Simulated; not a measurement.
A geometry optimisation was started from the structure below. Li3O, start arrangement: planar ring, atoms in the order Li-O-Li-Li.

```xyz
4

Li     1.5804     0.0000     0.0000
O      0.0000     1.5804     0.0000
Li    -1.5804     0.0000     0.0000
Li     0.0000    -1.5804     0.0000
```
Charge 0, spin multiplicity 2.

Calculation: r2SCAN0/def2-TZVP, unrestricted.

After 13 energy evaluations the energy has fallen by 443.4 kJ/mol and the atoms rearrange to a network that is planar, 6 bonds (3 Li with 3 neighbours, 1 O with 3 neighbours). Against the start: Newly counted as bonds: Li1–Li3 (3.16 → 2.89 Å), O2–Li4 (3.16 → 1.67 Å). The end point (D3h): minimum.

Final geometry:
```xyz
4

Li     1.4479     0.8321    -0.0005
O      0.0001     0.0018     0.0003
Li    -1.4468     0.8338    -0.0005
Li    -0.0012    -1.6676     0.0007
```

At the end point <S²> = 0.75. The multiplicity was held at 2; other spin states were not compared, and one may lie lower. Bonds are judged by distance (1.2 times the sum of covalent radii, 1.32 for bridging hydrogen, 1.5 where pieces are held stiffly; atoms across a flat four-ring of two O, N, S or halogen bridges, and doubly bridged s-block atoms, are not joined).
